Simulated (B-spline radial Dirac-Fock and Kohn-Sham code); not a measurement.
## Subshell cross sections of Cm⁵⁺, photon energy 10100 eV

System: Cm⁵⁺, 1s2 2s2 2p6 3s2 3p6 3d10 4s2 4p6 4d10 4f14 5s2 5p6 5d10 5f5 6s2 6p6.

Model: a relativistic central-field model (Hartree-Slater potential of the initial state, Latter tail, multipole expansion of the photon field, Dirac-Fock thresholds). Program: a radial finite-basis atomic code. The asymmetry parameter β is from the dipole term alone. Kinetic energies are from the vacuum level. Open shells are spread statistically over j, without multiplet splitting.

The last column is dσ/dΩ = σ/(4π) · [1 − (β/2) P₂(cos θ)] at θ = 90° from the beam of unpolarised light.

```
subshell  electrons  binding (eV)  kinetic (eV)  σ (kb)     β  dσ/dΩ (kb/sr)
      3s          2        6419.0        3681.0    5.34  1.75          0.611
   3p1/2          2        6020.3        4079.7    8.03  1.54          0.885
   3p3/2          4        4920.3        5179.7    16.0  1.63           1.79
   3d3/2          4        4300.4        5799.6    13.2  1.32           1.40
   3d5/2          6        4085.5        6014.5    16.7  1.24           1.74
      4s          2        1764.8        8335.2    1.73  1.79          0.200
   4p1/2          2        1582.1        8517.9    2.28  1.67          0.257
   4p3/2          4        1286.6        8813.4    4.19  1.76          0.479
   4d3/2          4         997.4        9102.6    2.88  1.41          0.310
   4d5/2          6         943.9        9156.1    3.64  1.25          0.381
   4f5/2          6         561.3        9538.7   0.588  0.87         0.0570
   4f7/2          8         547.3        9552.7   0.702  0.83         0.0674
      5s          2         461.7        9638.3   0.482  1.80         0.0556
   5p1/2          2         386.3        9713.7   0.587  1.69         0.0664
   5p3/2          4         313.4        9786.6    1.04  1.78          0.120
   5d3/2          4         199.5        9900.5   0.601  1.42         0.0649
   5d5/2          6         188.3        9911.7   0.752  1.25         0.0784
   5f5/2       2.14         69.63       10030.4  0.0291  0.86        0.00282
   5f7/2       2.86         68.09       10031.9  0.0344  0.81        0.00329
      6s          2         120.6        9979.4   0.110  1.80         0.0127
   6p1/2          2         94.40       10005.6   0.119  1.69         0.0135
   6p3/2          4         79.75       10020.2   0.205  1.78         0.0235
```

Branching ratios of the spin-orbit partners (statistical value in brackets): 3p 1.99 (2.00), 3d 1.27 (1.50), 4p 1.84 (2.00), 4d 1.26 (1.50), 4f 1.19 (1.33), 5p 1.78 (2.00), 5d 1.25 (1.50), 5f 1.18 (1.33), 6p 1.71 (2.00).

Values without a named source are computed, but for edge energies of neutral atoms, which are taken from tables.
